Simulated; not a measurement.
Cf I, 98 electrons, occupied as [Xe] 4f14 5d10 5f10 6s1 6p6 7s2 7p1 (not the ground configuration).

Calculated with a radial shooting solver on a logarithmic mesh with Libxc functionals: scalar-relativistic Kohn-Sham, r2SCAN, spin-unpolarised, spherical densities, finite nucleus; meta-GGA in the generalised Kohn-Sham scheme; Fermi nuclear charge, rms radius 5.84 fm (estimated from 0.836 A^(1/3) + 0.57 fm).

Energy parts (hartree):
part                       energy
total                 -32914.6635
kinetic                39789.7193
electron-nucleus      -84294.7873
Hartree                12120.0467
exchange-correlation    -529.6422

Orbitals (lengths in bohr, moments of r in powers of bohr):
| orbital | occ. | eigenvalue (hartree) | <1/r> | <r> | <r^2> |
|---|---|---|---|---|---|
| 1s | 2 | -4984.681 | 138.0 | 0.01240 | 0.0002180 |
| 2s | 2 | -956.9749 | 32.60 | 0.05198 | 0.003226 |
| 2p | 6 | -776.2690 | 26.21 | 0.04935 | 0.002992 |
| 3s | 2 | -247.2182 | 11.95 | 0.1342 | 0.02067 |
| 3p | 6 | -197.6377 | 10.17 | 0.1400 | 0.02277 |
| 3d | 10 | -158.5910 | 9.353 | 0.1279 | 0.01910 |
| 4s | 2 | -65.75656 | 5.228 | 0.2888 | 0.09407 |
| 4p | 6 | -49.55597 | 4.527 | 0.3136 | 0.1116 |
| 4d | 10 | -34.60849 | 4.083 | 0.3245 | 0.1210 |
| 4f | 14 | -19.32398 | 3.740 | 0.3157 | 0.1159 |
| 5s | 2 | -15.20064 | 2.393 | 0.5915 | 0.3908 |
| 5p | 6 | -10.07339 | 2.047 | 0.6681 | 0.5007 |
| 5d | 10 | -5.00317 | 1.719 | 0.7733 | 0.6790 |
| 6s | 1 | -2.34495 | 1.022 | 1.298 | 1.882 |
| 6p | 6 | -1.12483 | 0.7985 | 1.618 | 2.949 |
| 5f | 10 | -0.39237 | 1.165 | 1.147 | 1.614 |
| 7s | 2 | -0.22619 | 0.3441 | 3.639 | 14.98 |
| 6d | 0 | -0.13077 | 0.4549 | 2.872 | 9.949 |
| 7p | 1 | -0.07094 | 0.2382 | 5.189 | 30.74 |

The highest occupied level is 7p at -1.930 eV. The configuration is held as typed, so some empty levels lie below it. The density falls to 0.001 e/bohr^3 at r = 5.48 bohr. Summed over all electrons, <r^2> = 111.1 bohr^2, which gives a Langevin (diamagnetic) susceptibility term of -88 x 10^-6 cm^3/mol. The electron density at the nucleus is 1.148e+07 e/bohr^3 (large components only).

Timing: the run behind this took 0.2 s on one thread (processor not recorded).
